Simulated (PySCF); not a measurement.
Ga(F)(Cl)(NH2) (ClFGaH₂N), SMILES [F][Ga]([NH2])[Cl]. Atoms are numbered in the order given.

```xyz
6

Ga     0.1197     0.0698    -0.2611
F      1.7941    -0.3367    -0.5332
Cl    -0.7192    -0.4779     1.6154
N     -0.7798     0.9591    -1.5230
H     -1.7743     1.1428    -1.4631
H     -0.3972     1.1348    -2.4450
```
Charge 0, spin multiplicity 1.

Coordinates come from a r2SCAN-D4/def2-SVP optimisation. Other conformers were not sampled.

Computed with PySCF with PBE0/def2-TZVPD.

Mulliken values depend strongly on the basis, most of all with diffuse functions as here. ESP charges are fitted to the potential on shells at 1.4 to 2.0 van der Waals radii. Atomic charges (e):

```
atom  meta-Löwdin  ESP fit    IAO  Mulliken
----  -----------  -------  -----  --------
Ga1          0.98     0.94   1.10      0.58
F2          -0.52        ?  -0.54     -0.35
Cl3         -0.29        ?  -0.31     -0.33
N4          -0.68        ?  -0.83     -0.32
H5           0.25     0.37   0.29      0.20
H6           0.25     0.41   0.29      0.21
```

**Question.** What belongs in the gaps? (An estimate is asked for; the answer gives what the named calculation found.)

**Answer.** 
- F2, ESP fit: -0.40
- Cl3, ESP fit: -0.27
- N4, ESP fit: -1.04
